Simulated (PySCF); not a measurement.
(I2B-mu-SH)2.
Structure used (PBE0-D3(BJ)/def2-SVP), in Å, numbered top down from 1:
```
atom  x, y, z in Å
B1    -0.8832    0.6998    0.6770
I2    -2.3175   -0.3005    1.9962
I3    -1.0221    2.8817    0.5554
S4     0.9781    0.1598    1.0926
B5     0.9008   -0.7185   -0.6819
I6     2.3690    0.1926   -2.0278
I7     0.9578   -2.9006   -0.4994
S8    -0.9399   -0.1325   -1.1196
H9     0.7018   -0.9226    1.8594
H10   -0.6200    0.9642   -1.8476
```

The closed-shell ground state was solved at several levels (PySCF, density fitting, gas phase). Atoms past krypton carry effective core potentials; spin–orbit coupling is left out.

```tsv
level	basis functions	HOMO (eV)	LUMO (eV)	gap (eV)	dipole (D)
CAM-B3LYP/def2-SVPD	250	-8.54	-0.67	7.87	0.07
KT2/pcSseg-1 (def2-TZVP on I)	292	-6.35	-2.75	3.60	0.07
```

(1) Estimate the row for PBE0/pcSseg-1 (def2-TZVP on I), a basis of 292 functions; the other rows only guide the guess.

(2) Over all these levels, which gives the widest orbital gap and which the narrowest?

(3) How far do the dipole and the HOMO energy spread over the levels?

Answers

(1) HOMO -7.36 eV, LUMO -1.72 eV, gap 5.64 eV, dipole 0.08 D.

(2) CAM-B3LYP/def2-SVPD (range-separated hybrid) has the widest, 7.87 eV, and KT2/pcSseg-1 (def2-TZVP on I) (GGA) the narrowest, 3.60 eV. Functional and basis both differ between the two, so the spread mixes both effects.

(3) The dipole runs from 0.07 to 0.08 D (mean 0.07 D) and the HOMO from -8.54 to -6.35 eV.

One conformer stands for the species.

Wall-clock times with 10 atoms in the input: PBE0/pcSseg-1 I:def2-TZVP NMR shielding, 1.7 min; KT2/pcSseg-1 I:def2-TZVP NMR shielding, 1.9 min; TDDFT CAM-B3LYP/def2-SVPD, 8.3 min. They ran on one thread of Arm Neoverse V1. The times give a sense of scale, and aren't a controlled comparison. The hosts were shared, so the times are rough.
